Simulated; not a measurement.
Two members of one family (Oligo(3-methylthiophene), CF3 ends), computed with an electronic-structure code in the gas phase. Binding counts from free atoms in the multiplicity of their measured ground term, without zero-point energy. Sets without diffuse functions give affinities that are too small. A dash marks a value that wasn't run or was left out as unsound. The structures are stationary points that may keep the symmetry of their start. Remarks come from the PBE and PBE0 runs and from stability tests at other levels; not every state was tested. A HOMO above zero means that the electron is unbound at that level and held by the basis, or that self-interaction error raises the level; the energy of removing that electron tells which.

First: Cc1cc(-c2sc(C(F)(F)F)cc2C)sc1-c1cc(C)c(-c2cc(C)c(C(F)(F)F)s2)s1 (singlet, charge 0, PBE-D4/def2-SVP geometry).

```xyz
48

C     0.394    4.000   -1.012
C     1.184    2.730   -0.879
C     2.546    2.618   -1.256
C     3.107    1.351   -1.081
C     4.458    0.933   -1.376
S     5.562    2.114   -2.056
C     6.852    0.956   -2.105
C     8.200    1.325   -2.638
F     8.165    1.615   -3.964
F     9.075    0.308   -2.467
F     8.708    2.420   -2.018
C     6.450   -0.275   -1.623
C     5.088   -0.311   -1.202
C     4.433   -1.539   -0.640
S     1.906    0.267   -0.411
C     0.675    1.511   -0.395
C    -0.649    1.188    0.079
C    -1.674    2.025    0.524
C    -2.851    1.349    0.945
C    -4.064    2.062    1.469
C    -2.732   -0.046    0.825
C    -3.659   -1.104    1.150
C    -3.446   -2.483    1.046
C    -4.550   -3.283    1.441
C    -4.570   -4.786    1.419
C    -5.621   -2.490    1.849
C    -6.944   -2.962    2.358
F    -7.780   -1.924    2.601
F    -7.562   -3.788    1.473
F    -6.826   -3.666    3.517
S    -5.274   -0.793    1.753
S    -1.167   -0.483    0.164
H     0.923    4.726   -1.659
H    -0.607    3.814   -1.449
H     0.234    4.491   -0.028
H     3.119    3.463   -1.665
H     7.126   -1.139   -1.572
H     3.572   -1.869   -1.259
H     4.044   -1.369    0.386
H     5.153   -2.378   -0.592
H    -1.573    3.116    0.586
H    -4.318    1.745    2.502
H    -4.962    1.865    0.844
H    -3.899    3.157    1.483
H    -2.497   -2.909    0.690
H    -4.865   -5.195    2.406
H    -3.577   -5.194    1.153
H    -5.309   -5.164    0.683
```

```
             level  HOMO (eV)  LUMO (eV)  gap (eV)  vertical IE (eV)  vertical EA (eV)  vertical triplet (eV)  binding per atom (eV)
   PBE-D4/def2-SVP      -4.80      -2.92      1.87              6.46              1.38                   1.71                   5.17
r2SCAN-D4/def2-SVP      -5.00      -3.00      2.00                 –                 –                      –                   4.97
  PBE0-D4/def2-SVP      -5.64      -2.45      3.20              6.76              1.40                   1.88                   5.02
```

Remarks: HOMO above zero (-1 doublet).

Second: Cc1cc(-c2sc(-c3sc(C(F)(F)F)cc3C)cc2C)sc1-c1cc(C)c(-c2cc(C)c(-c3cc(C)c(C(F)(F)F)s3)s2)s1 (singlet, charge 0, PBE-D4/def2-SVP geometry).

```xyz
68

C     2.662   -1.358    0.311
C     1.993   -0.770   -0.897
C     2.583   -0.762   -2.185
C     1.808   -0.173   -3.189
C     2.145   -0.005   -4.578
S     3.762   -0.435   -5.106
C     3.415   -0.018   -6.769
C     4.425   -0.187   -7.790
S     5.683   -1.385   -7.561
C     6.429   -0.960   -9.069
C     7.673   -1.645   -9.538
F     8.084   -1.131  -10.718
F     8.691   -1.514   -8.650
F     7.487   -2.979   -9.713
C     5.729    0.039   -9.719
C     4.582    0.497   -9.006
C     3.686    1.599   -9.495
C     2.108    0.457   -6.878
C     1.380    0.474   -5.658
C    -0.045    0.938   -5.560
S     0.292    0.385   -2.506
C     0.719   -0.169   -0.897
C    -0.224    0.040    0.170
C    -1.453    0.704    0.108
C    -2.174    0.745    1.327
C    -3.511    1.416    1.469
C    -1.489    0.091    2.368
C    -1.848   -0.116    3.747
C    -1.159   -0.860    4.710
C    -1.759   -0.881    5.995
C    -1.196   -1.649    7.157
C    -2.947   -0.133    6.029
C    -3.871    0.075    7.120
C    -3.648    0.030    8.499
C    -4.805    0.298    9.286
C    -4.826    0.301   10.789
C    -5.914    0.549    8.484
C    -7.295    0.897    8.939
F    -8.151    0.989    7.893
F    -7.332    2.086    9.599
F    -7.791   -0.030    9.799
S    -5.552    0.439    6.789
S    -3.280    0.592    4.470
S     0.043   -0.547    1.801
H     2.774   -0.612    1.125
H     3.672   -1.734    0.056
H     2.082   -2.206    0.732
H     3.577   -1.190   -2.384
H     6.047    0.446  -10.688
H     2.762    1.202   -9.966
H     4.202    2.215  -10.255
H     3.370    2.262   -8.665
H     1.659    0.752   -7.834
H    -0.142    1.846   -4.926
H    -0.703    0.165   -5.112
H    -0.446    1.185   -6.562
H    -1.828    1.163   -0.818
H    -3.860    1.803    0.494
H    -4.284    0.718    1.855
H    -3.471    2.270    2.176
H    -0.231   -1.401    4.478
H    -1.996   -2.151    7.738
H    -0.647   -0.988    7.861
H    -0.483   -2.421    6.809
H    -2.660   -0.148    8.939
H    -5.453    1.124   11.185
H    -5.247   -0.648   11.183
H    -3.804    0.414   11.200
```

Task: What does the change do? Estimate second minus first.

Result: 
| level | Δ HOMO (eV) | Δ LUMO (eV) | Δ gap (eV) | Δ vertical IE (eV) | Δ vertical EA (eV) | Δ vertical triplet (eV) | Δ binding per atom (eV) |
| --- | --- | --- | --- | --- | --- | --- | --- |
| PBE-D4/def2-SVP | 0.30 | -0.01 | -0.31 | -0.58 | 0.31 | -0.25 | 0.03 |
| r2SCAN-D4/def2-SVP | 0.33 | -0.01 | -0.34 | – | – | – | 0.03 |
| PBE0-D4/def2-SVP | 0.38 | -0.03 | -0.42 | -0.56 | 0.23 | -0.21 | 0.03 |

Wall time of the runs with 48 to 68 atoms in the input: PBE-D4/def2-SVP single point (8 runs), 4 to 13 s each; r2SCAN-D4/def2-SVP single point (2 runs), 5.5 to 14 s each; PBE0-D4/def2-SVP single point (8 runs), 4.9 to 21 s each; PBE-D4/def2-SVP relaxation (2 runs), 19 s to 2.8 min each. They ran on one NVIDIA H100 GPU, with 2 to 4 threads of AMD EPYC 7R13. Launch command of the longest: `dft run in.yaml --threads 4 --pin off --events-out ev --progress --plain --max-ram 66560MiB --backend cuda --devices 0, --max-vram 37GiB`. The times give a sense of scale, and aren't a controlled comparison. The hosts and some GPUs were shared, and the program was a development build.
